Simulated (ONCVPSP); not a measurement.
**Building the ONCV potential for Cf (Z = 98) (PBE, scalar-relativistic).**

Input for ONCVPSP 4.0.1:

```
# ATOM AND REFERENCE CONFIGURATION
# atsym  z   nc   nv     iexc    psfile
  Cf 98.00   13    5        4      upf
#
#   n    l    f
    1    0    2.00
    2    0    2.00
    2    1    6.00
    3    0    2.00
    3    1    6.00
    3    2   10.00
    4    0    2.00
    4    1    6.00
    4    2   10.00
    4    3   14.00
    5    0    2.00
    5    1    6.00
    5    2   10.00
    5    3   10.00
    6    0    2.00
    6    1    6.00
    6    2    1.00
    7    0    1.00
#
# PSEUDOPOTENTIAL AND OPTIMIZATION
# lmax
    3
#
#   l,   rc,      ep,       ncon, nbas, qcut
    0    2.50    0.00    3    8    5.80
    1    2.60    0.00    3    8    5.50
    2    3.80    0.00    4    9    3.90
    3    1.00    0.00    5    8   10.50
#
# LOCAL POTENTIAL
# lloc, lpopt,  rc(5),   dvloc0
    4    5    0.95    0.00
#
# VANDERBILT-KLEINMAN-BYLANDER PROJECTORs
# l, nproj, debl
    0    2    0.50
    1    2    1.10
    2    2    3.50
    3    2    2.90
#
# MODEL CORE CHARGE
# icmod, fcfact, rcfact
    0    0.00    0.00
#
# LOG DERIVATIVE ANALYSIS
# epsh1, epsh2, depsh
   -4.00    5.00    0.02
#
# OUTPUT GRID
# rlmax, drl
    6.00    0.01
#
# TEST CONFIGURATIONS
# ncnf
    4
# nvcnf
#   n    l    f
    5
    5    3   10.00
    6    0    2.00
    6    1    6.00
    6    2    0.00
    7    0    2.00
#
    5
    5    3   10.00
    6    0    2.00
    6    1    6.00
    6    2    0.00
    7    0    1.00
#
    5
    5    3   10.00
    6    0    2.00
    6    1    6.00
    6    2    0.00
    7    0    0.00
#
    5
    5    3    9.00
    6    0    2.00
    6    1    6.00
    6    2    1.00
    7    0    1.00
#
```

Command:

```bash
oncvpsp.x < Cf.dat > Cf.out
```

Output (shortened: citation, most of the input echo, consistency checks and plot data are left out):

```
ONCVPSP  (Optimized Norm-Conservinng Vanderbilt PSeudopotential)
scalar-relativistic version 4.0.1

#   n    l    f        energy (Ha)
    1    0    2.00    -4.9918885E+03
    2    0    2.00    -9.5662239E+02
    2    1    6.00    -7.7415673E+02
    3    0    2.00    -2.4630177E+02
    3    1    6.00    -1.9645379E+02
    3    2   10.00    -1.5772460E+02
    4    0    2.00    -6.4994075E+01
    4    1    6.00    -4.8775964E+01
    4    2   10.00    -3.4029699E+01
    4    3   14.00    -1.8927351E+01
    5    0    2.00    -1.4788048E+01
    5    1    6.00    -9.6324634E+00
    5    2   10.00    -4.6428768E+00
    5    3   10.00    -1.4504182E-01
    6    0    2.00    -2.0631925E+00
    6    1    6.00    -8.8302603E-01
    6    2    1.00    -3.0032884E-02
    7    0    1.00    -1.4806040E-01

Reference configufation results
  iterations    30
  all-electron total energy (Ha)   -3.29456266D+04

Begin loop to  construct optimized pseudo wave functions
and semi-local pseudopoentials for all angular momenta

Calculating optimized projector #   1

 for l=   0

    Fraction of norm inside rc  0.989688
    Optimizing pswf for qcut=   5.80 a_B^-1,  ecut=  16.84 Ha
    Residual kinetic energy error=  3.14D-08 Ha

    Energy error per electron        Cutoff
         Ha          eV             Ha
         0.01000     0.27211        3.63
         0.00100     0.02721        8.86
         0.00010     0.00272       11.32
         0.00001     0.00027       13.18

Calculating optimized projector #   2

 for l=   0

    Fraction of norm inside rc  0.126969
    Optimizing pswf for qcut=   5.80 a_B^-1,  ecut=  16.84 Ha
    Residual kinetic energy error=  5.11D-08 Ha

    Energy error per electron        Cutoff
         Ha          eV             Ha
         0.01000     0.27211        2.69
         0.00100     0.02721        8.34
         0.00010     0.00272       11.22
         0.00001     0.00027       13.30

   Wellstate for l =  1  n =  7
     eigenvalue =   0.2170
     asymptotic potential =   0.7170
     half-point radius =  4.5949

Calculating optimized projector #   1

 for l=   1

    Fraction of norm inside rc  0.933261
    Optimizing pswf for qcut=   5.50 a_B^-1,  ecut=  15.14 Ha
    Residual kinetic energy error=  5.17D-08 Ha

    Energy error per electron        Cutoff
         Ha          eV             Ha
         0.01000     0.27211        4.74
         0.00100     0.02721        6.16
         0.00010     0.00272        7.26
         0.00001     0.00027       10.25

Calculating optimized projector #   2

 for l=   1

    Fraction of norm inside rc  0.140431
    Optimizing pswf for qcut=   5.50 a_B^-1,  ecut=  15.14 Ha
    Residual kinetic energy error=  1.91D-07 Ha

    Energy error per electron        Cutoff
         Ha          eV             Ha
         0.01000     0.27211        4.07
         0.00100     0.02721        5.55
         0.00010     0.00272        8.61
         0.00001     0.00027       12.05

   Wellstate for l =  2  n = 11
     eigenvalue =   3.4700
     asymptotic potential =   3.9700
     half-point radius =  6.6296

Calculating optimized projector #   1

 for l=   2

    Fraction of norm inside rc  0.534596
    Optimizing pswf for qcut=   3.90 a_B^-1,  ecut=   7.59 Ha
    Residual kinetic energy error=  2.93D-07 Ha

    Energy error per electron        Cutoff
         Ha          eV             Ha
         0.01000     0.27211        3.25
         0.00100     0.02721        4.62
         0.00010     0.00272        5.62
         0.00001     0.00027        6.57

Calculating optimized projector #   2

 for l=   2

    Fraction of norm inside rc  0.189577
    Optimizing pswf for qcut=   3.90 a_B^-1,  ecut=   7.59 Ha
    Residual kinetic energy error=  2.77D-04 Ha

    Energy error per electron        Cutoff
         Ha          eV             Ha
         0.01000     0.27211        5.70
         0.00100     0.02721        6.95
         0.00010     0.00272       14.81
         0.00001     0.00027       26.88

   Wellstate for l =  3  n =  6
     eigenvalue =   2.7550
     asymptotic potential =   3.2550
     half-point radius =  2.1047

Calculating optimized projector #   1

 for l=   3

    Fraction of norm inside rc  0.440483
    Optimizing pswf for qcut=  10.50 a_B^-1,  ecut=  55.09 Ha
    Residual kinetic energy error=  3.86D-02 Ha

    Energy error per electron        Cutoff
         Ha          eV             Ha
         0.01000     0.27211       93.17
         0.00100     0.02721      219.39
         0.00010     0.00272      255.73
         0.00001     0.00027      280.21

Calculating optimized projector #   2

 for l=   3

    Fraction of norm inside rc  0.136801
    Optimizing pswf for qcut=  10.50 a_B^-1,  ecut=  55.09 Ha
    Residual kinetic energy error=  3.01D-02 Ha

    Energy error per electron        Cutoff
         Ha          eV             Ha
         0.01000     0.27211       62.97
         0.00100     0.02721       83.99
         0.00010     0.00272      188.26
         0.00001     0.00027      314.74

Construct Vanderbilt / Kleinmman-Bylander projectors

B matrix Hermiticity error, ll=   0
   1   2    2.0476E-04

  Orthonormal projector coefficients  2.0273E+01  1.2363E+00

B matrix Hermiticity error, ll=   1
   1   2    1.2033E-04

  Orthonormal projector coefficients  1.3177E+01  6.3779E-01

B matrix Hermiticity error, ll=   2
   1   2    1.1995E-04

  Orthonormal projector coefficients -1.7315E+01  3.0195E+00

B matrix Hermiticity error, ll=   3
   1   2    9.2421E-04

  Orthonormal projector coefficients  1.6668E+02 -6.8086E+00

Pseudoatom total energy -127.414242

Diagnostic tests using Vanderbilt-Kleinman-Bylander pseudopotentials
  1 or more projectors used as specified by nproj input data

   l    rcore       rmatch      e in        delta e   norm test  slope test

   0   2.5114220   2.5876742  -2.0631925   0.0000012   1.0001992   1.0001827
   0   2.5114220   2.5876742  -0.1480604   0.0000016   1.0000250   1.0000021

   1   2.6032002   2.6822390  -0.8830260   0.0000015   1.0001205   1.0001216
   1   2.6032002   2.6822390   0.2169740   0.0000137   1.0001570   1.0001570

   2   3.8174938   3.9334011  -0.0300329  -0.0000000   0.9999594   0.9999573
   2   3.8174938   3.9334011   3.4699671   0.0000246   1.0000055   1.0000055

   3   1.0056078   1.0361402  -0.1450418   0.0001348   1.0002869   1.0001805
   3   1.0056078   1.0361402   2.7549582   0.0001278   1.0006941   1.0006941

 Testing for bound ghosts
   n   l    E NL Schr. Eq   E Basis Diag.   E Cutoff

       0                      -13.194411     42.18  WARNING - GHOST(-)
   1   0       -2.063191       -2.063151     42.18
   2   0       -0.148059       -0.137068     42.18

       1                       -5.865657     44.93  WARNING - GHOST(-)
   2   1       -0.883025       -0.883013     44.93

       2                      -21.007981     30.37  WARNING - GHOST(-)
   3   2       -0.030033       -0.028188     30.37

   4   3       -0.144907       -0.117562    383.49

 Testing for highly-localized positive-energy ghosts
       l    <radius>/rc     E Basis Diag.   E Cutoff

       3        0.571259      324.016104    383.49  WARNING - GHOST(+)

Test configuration 0

   n   l     f        eae           eps        diff
   1   0  2.0000-4991.88849957
   2   0  2.0000 -956.62239339
   2   1  6.0000 -774.15672573
   3   0  2.0000 -246.30176956
   3   1  6.0000 -196.45379221
   3   2 10.0000 -157.72459892
   4   0  2.0000  -64.99407474
   4   1  6.0000  -48.77596382
   4   2 10.0000  -34.02969923
   4   3 14.0000  -18.92735067
   5   0  2.0000  -14.78804844
   5   1  6.0000   -9.63246336
   5   2 10.0000   -4.64287683
   5   3 10.0000   -0.14504182   -0.14490704    1.35D-04
   6   0  2.0000   -2.06319253   -2.06319135    1.18D-06
   6   1  6.0000   -0.88302603   -0.88302455    1.48D-06
   6   2  1.0000   -0.03003288   -0.03003289   -5.55D-09
   7   0  1.0000   -0.14806040   -0.14805876    1.64D-06

    Total energies and differences
      AE_ref= -3.29456266D+04  AE_tst= -3.29456266D+04  dif=  0.00D+00
      PS_ref= -1.27414242D+02  PS_tst= -1.27414242D+02  dif= -1.51D-12
      PSP excitation error=  1.51D-12

Test configuration 1

   n   l     f        eae           eps        diff
   1   0  2.0000-4991.89003440
   2   0  2.0000 -956.62518049
   2   1  6.0000 -774.15952533
   3   0  2.0000 -246.30427936
   3   1  6.0000 -196.45629640
   3   2 10.0000 -157.72720708
   4   0  2.0000  -64.99659712
   4   1  6.0000  -48.77852062
   4   2 10.0000  -34.03229498
   4   3 14.0000  -18.92990216
   5   0  2.0000  -14.79091877
   5   1  6.0000   -9.63554450
   5   2 10.0000   -4.64650888
   5   3 10.0000   -0.14938133   -0.14779058    1.59D-03
   6   0  2.0000   -2.06885748   -2.06701236    1.85D-03
   6   1  6.0000   -0.88714023   -0.88682618    3.14D-04
   7   0  2.0000   -0.14597635   -0.14594921    2.71D-05

    Total energies and differences
      AE_ref= -3.29456266D+04  AE_tst= -3.29457445D+04  dif= -1.18D-01
      PS_ref= -1.27414242D+02  PS_tst= -1.27532242D+02  dif= -1.18D-01
      PSP excitation error=  1.00D-04

Test configuration 2

   n   l     f        eae           eps        diff
   1   0  2.0000-4992.13373404
   2   0  2.0000 -956.86794043
   2   1  6.0000 -774.40230181
   3   0  2.0000 -246.54621775
   3   1  6.0000 -196.69822999
   3   2 10.0000 -157.96916272
   4   0  2.0000  -65.23866065
   4   1  6.0000  -49.02060317
   4   2 10.0000  -34.27436874
   4   3 14.0000  -19.17188926
   5   0  2.0000  -15.03309071
   5   1  6.0000   -9.87792572
   5   2 10.0000   -4.88927303
   5   3 10.0000   -0.39276637   -0.39116451    1.60D-03
   6   0  2.0000   -2.31404783   -2.31154354    2.50D-03
   6   1  6.0000   -1.13187323   -1.13106569    8.08D-04
   7   0  1.0000   -0.34368911   -0.34351172    1.77D-04

    Total energies and differences
      AE_ref= -3.29456266D+04  AE_tst= -3.29455022D+04  dif=  1.24D-01
      PS_ref= -1.27414242D+02  PS_tst= -1.27289834D+02  dif=  1.24D-01
      PSP excitation error=  5.94D-06

Test configuration 3

psatom: WARNING lschvkbb convergence error n,l,iter=   3   2   3
ea(ii),et,emin,emax -3.003289E-02 -3.303618E-02 -3.303618E-02 -3.303618E-02
run_config: WARNING for fully non-local PS atom, stg. 1
 WARNING no output for configuration 4

Test configuration 4

psatom: WARNING lschvkbb convergence error n,l,iter=   3   2   3
ea(ii),et,emin,emax -3.003289E-02 -3.303618E-02 -3.303618E-02 -3.303618E-02
run_config: WARNING for fully non-local PS atom, stg. 1
 WARNING no output for configuration 5
```

Note: ghosts flagged at negative energy: s at -359.0 eV, p at -159.6 eV, d at -571.7 eV; GHOST(+) flags only above 600 eV. A true bound ghost makes a file unfit for plane-wave use.

The run took about 6.4 s on one core of a shared server CPU.
